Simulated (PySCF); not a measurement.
Here is a job for PySCF.
```python
from pyscf import gto, scf, dft

mol = gto.M(
    atom='''
C     2.40383578    0.23128589    0.02104572
C     0.99932557    0.78655491    0.14002323
O     0.05153369   -0.16931873   -0.17274142
C    -1.17772207   -0.20041657    0.45796359
C    -2.26720493   -0.68019929   -0.47903368
H     2.57443051   -0.49999618    0.81328356
H     2.54801622   -0.28661578   -0.92641979
H     3.13315995    1.03104275    0.10402418
H     0.80119043    1.27136125    1.10969490
H     0.91407307    1.59500987   -0.61973010
H    -1.41737427    0.75316825    0.95575942
H    -1.10938635   -0.95328986    1.27442215
H    -3.18553412   -0.85896250    0.07153458
H    -1.97530461   -1.59508166   -0.99331520
H    -2.44494642    0.07456413   -1.24731551
''',
    basis='sto-3g',
    charge=1,
    spin=1,
    verbose=4,
)

mf = dft.UKS(mol)
mf.xc = 'pbe0'
mf = mf.density_fit(auxbasis='def2-universal-jkfit')
mf.kernel()
```

### Question
What is the computed HOMO energy (DF-PBE0/STO-3G (PySCF))?

### Answer
-14.23 eV

### Question
Predict the Mulliken (on the basis functions themselves) charges in atom order from DF-PBE0/STO-3G.

### Answer
C1 -0.24, C2 -0.04, O3 0.06, C4 -0.04, C5 -0.24, H6 0.13, H7 0.13, H8 0.14, H9 0.16, H10 0.19, H11 0.16, H12 0.19, H13 0.14, H14 0.13, H15 0.13

### Question
What number of basis functions does DF-PBE0/STO-3G give?

### Answer
35

### Question
Give the <S^2> at the level DF-PBE0/STO-3G.

### Answer
0.753

### Question
What total energy does DF-PBE0/STO-3G give?

### Answer
-230.2227 Eh

These values belong to the state on which the SCF converged, which isn't shown to be the lowest.
